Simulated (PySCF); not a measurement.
3-hydroxypyridine, C5H5NO.
Z-matrix (Å and degrees, PBE0-D3(BJ)/def2-SVP geometry), rows numbered from 1:
```
O 
C   1  1.3457
C   2  1.3966  1  119.05
C   3  1.3893  2  118.32  1  -179.93
C   4  1.3962  3  119.16  2     0.01
N   5  1.3295  4  122.59  3    -0.11
C   6  1.3258  5  118.47  4     0.11
H   1  0.9639  2  109.31  3   179.73
H   3  1.0920  2  119.45  1     0.07
H   4  1.0923  3  120.51  2   179.96
H   5  1.0953  4  120.60  3   179.91
H   7  1.1000  2  119.43  1    -0.01
```

NICS = −σ at a ghost point: NICS(0) at the centroid of the ring atoms, NICS(1) 1 Å to either side along the normal of their mean plane, zz for the tensor component along that normal. Level: GIAO PBE0/pcSseg-1 (PySCF, non-relativistic, gas phase) on the PBE0-D3(BJ)/def2-SVP geometry, one conformer.

Ring bond lengths (Å), with Mayer bond orders in brackets: C2–C3 1.397 (1.37), C3–C4 1.389 (1.45), C4–C5 1.396 (1.38), C5–N6 1.330 (1.47), N6–C7 1.326 (1.50), C7–C2 1.401 (1.31).

**Question.** What do the NICS probes read (ppm)?

**Answer.** 
| ring | type | NICS(0) | NICS(1), two faces | NICS(1)zz, two faces | rms pucker (Å) | centre to ring atoms, mean (Å) |
| --- | --- | --- | --- | --- | --- | --- |
| C2–C3–C4–C5–N6–C7 | 6-membered ring with N; formal bonds all aromatic | -8.4 | -11.0 / -11.0 | -27.3 / -27.3 | 0.00 | 1.37 |

**Question.** What do they say, and how far can they be read as aromaticity?

**Answer.** 
- C2–C3–C4–C5–N6–C7: mean NICS(1)zz -27.3 ppm, shielded. The ring is flat and has no four-coordinate atom; by the NICS criterion it is aromatic.

**Question.** How equal are the bonds by HOMA? HOMA = 1 − mean of α(R − Ropt)² over the ring bonds, with Krygowski's 1993 parameters (CC: Ropt 1.388 Å, α 257.7 Å⁻²; CN: Ropt 1.334 Å, α 93.52 Å⁻²).

**Answer.** 
- C2–C3–C4–C5–N6–C7: HOMA 0.99; the largest term is that of C7–C2, α(R − Ropt)² = 0.05. The geometric and the magnetic index point the same way.

**Question.** List the ring angles and the Hirshfeld charges of the ring atoms.

**Answer.** 
- C2–C3–C4–C5–N6–C7: C2 118.0° (+0.070 e), C3 118.3° (-0.054 e), C4 119.2° (-0.050 e), C5 122.6° (-0.001 e), N6 118.5° (-0.162 e), C7 123.5° (-0.017 e); sum 720.0° against 720° for a flat convex ring.

Cost: the PBE0/pcSseg-1 NMR shielding run behind this (12 atoms in its input) took 14 s on one thread (processor not recorded).
